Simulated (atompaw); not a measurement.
Pseudopotential generation for chlorine: PAW (atompaw), PBE, scalar-relativistic.

atompaw 4.2.0.5 input, output lines left out:

```
Cl 17
GGA-PBE scalarrelativistic loggrid 1500 logderivrange -4 5 226
3 3 0 0 0 0
3 1 5
0 0 0
c
c
v
c
v
1
1.05 0.76 1.05 0.55
y
0.5
n
y
-0.1
n
custom rrkj gramschmidtortho besselshape
2 -0.5 troulliermartins
1.05
1.05
1.05
1.05
```

Calculated quality:

```json
{
  "Cutoffs needed": "50 Ry and 80 Ry (the cutoffs (Ry, on a coarse ladder) from which the occupation-weighted sum of valence levels, in a spherical-Bessel basis at the reference potential, stays within 10 and 1 mRy of its value at 400 Ry)",
  "Ghost test": "ghost states, extra bound levels that the all-electron valence spectrum of the same l lacks: s at -185.6 eV, p at -101.9 eV; a true bound ghost makes a file unfit for plane-wave use (spherical-Bessel basis up to 400 Ry, 20 bohr box)",
  "Lowest eigenvalue of the overlap operator": "0.64 (s channel)",
  "Overlap eigenvalues printed by atompaw (projector basis)": "6.33, 7.83, 28.2, 60",
  "Share of each valence orbital outside the PAW sphere": "3s 81 %, 3p 87 %"
}
```

Generation and tests took about 1.7 s on one core of a shared server CPU.
